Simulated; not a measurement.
The numbers below are computed, except where a source is named.
Species: Pa3+. Configuration: [Rn] 7s2 (not the ground configuration).

Code: a radial shooting solver on a logarithmic mesh with Libxc functionals. Model: Dirac Kohn-Sham, LDA (Slater exchange, Perdew-Wang correlation), spin-unpolarised, spherical densities, finite nucleus; Fermi nuclear charge, rms radius 5.6995 fm.

Energy parts (eV):
total: -742078.07
kinetic: 902110.87
electron-nucleus: -1906241.94
Hartree: 274396.96
exchange-correlation: -12343.96

Orbitals (lengths in bohr, moments of r in powers of bohr):
| orbital | occ. | eigenvalue (eV) | <r^2> | small-component weight |
|---|---|---|---|---|
| 1s1/2 | 2 | -112582.0 | 0.0002706 | 1.24e-01 |
| 2s1/2 | 2 | -20972.27 | 0.003993 | 2.91e-02 |
| 2p1/2 | 2 | -20242.49 | 0.002753 | 2.93e-02 |
| 2p3/2 | 4 | -16621.43 | 0.003919 | 2.49e-02 |
| 3s1/2 | 2 | -5301.469 | 0.02582 | 9.99e-03 |
| 3p1/2 | 2 | -4964.402 | 0.02319 | 9.96e-03 |
| 3p3/2 | 4 | -4132.747 | 0.02934 | 8.66e-03 |
| 3d3/2 | 4 | -3587.031 | 0.02204 | 8.55e-03 |
| 3d5/2 | 6 | -3417.137 | 0.02368 | 8.22e-03 |
| 4s1/2 | 2 | -1367.188 | 0.1201 | 3.61e-03 |
| 4p1/2 | 2 | -1215.016 | 0.1199 | 3.52e-03 |
| 4p3/2 | 4 | -999.1133 | 0.1479 | 3.01e-03 |
| 4d3/2 | 4 | -753.4193 | 0.1478 | 2.80e-03 |
| 4d5/2 | 6 | -713.5651 | 0.1567 | 2.68e-03 |
| 4f5/2 | 6 | -390.7064 | 0.1517 | 2.34e-03 |
| 4f7/2 | 8 | -380.4261 | 0.1562 | 2.29e-03 |
| 5s1/2 | 2 | -329.8788 | 0.5198 | 1.15e-03 |
| 5p1/2 | 2 | -270.9931 | 0.5657 | 1.06e-03 |
| 5p3/2 | 4 | -220.1528 | 0.6974 | 8.91e-04 |
| 5d3/2 | 4 | -133.2358 | 0.8866 | 7.05e-04 |
| 5d5/2 | 6 | -125.6449 | 0.9422 | 6.69e-04 |
| 6s1/2 | 2 | -77.8090 | 2.381 | 3.03e-04 |
| 6p1/2 | 2 | -59.8102 | 2.887 | 2.51e-04 |
| 6p3/2 | 4 | -50.1172 | 3.607 | 2.04e-04 |
| 7s1/2 | 2 | -25.2484 | 10.82 | 7.63e-05 |

The highest occupied level is 7s1/2 at -25.248 eV. Summed over all electrons, <r^2> = 66.00 bohr^2, which gives a Langevin (diamagnetic) susceptibility term of -52.3 x 10^-6 cm^3/mol. The density falls to 0.001 e/bohr^3 at r = 4.52 bohr.

Time and hardware: the calculation behind this took 0.23 s of wall time on one thread (processor not recorded).
